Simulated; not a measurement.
Species: Gd34+. Configuration: [Ar] 3d10 4s2. Calculated with a radial shooting solver on a logarithmic mesh with Libxc functionals: scalar-relativistic Kohn-Sham, PBE, spin-unpolarised, spherical densities, finite nucleus; Fermi nuclear charge, rms radius 5.1569 fm.

Normalised radial functions P(r) = r R(r), r in bohr:

```
   r/bohr * 2p, o 3p (the largest magnitude, 3.39, reaches the edge; | marks zero, & curves that meet)
 0.001816                             &
 0.002309                             &
 0.002935                             o*
 0.003731                             o*
 0.004743                             |&
 0.006029                             |o*
 0.007665                             |o *
 0.009744                             | o *
  0.01239                             |  o  *
  0.01575                             |   o   *
  0.02002                             |     o    *
  0.02545                             |      o       *
  0.03235                             |        o         *
  0.04146                             |         o            *
   0.0527                             |         o               *
    0.067                             |        o                 *
  0.08517                             |   o                    *
   0.1083                           o |                   *
   0.1376                   o         |             *
    0.175             o               |      *
   0.2224           o                 |  *
   0.2828              o              |*
   0.3595                   o         *
    0.457                         o   *
   0.5809                            o*
   0.7385                             &
   0.9388                             &
    1.193                             &
    1.517                             &
```

2p: eigenvalue -8710.7 eV, 0 radial nodes, <r> = 0.0822 bohr, 90 % of the charge inside 0.134 bohr. 3p: eigenvalue -2824.6 eV, 1 radial node at r = 0.101 bohr, <r> = 0.238 bohr, 90 % of the charge inside 0.355 bohr.

Run time: the run behind this took 0.07 s on one thread of Arm Neoverse V2. The host was shared with other jobs, which can slow a run.
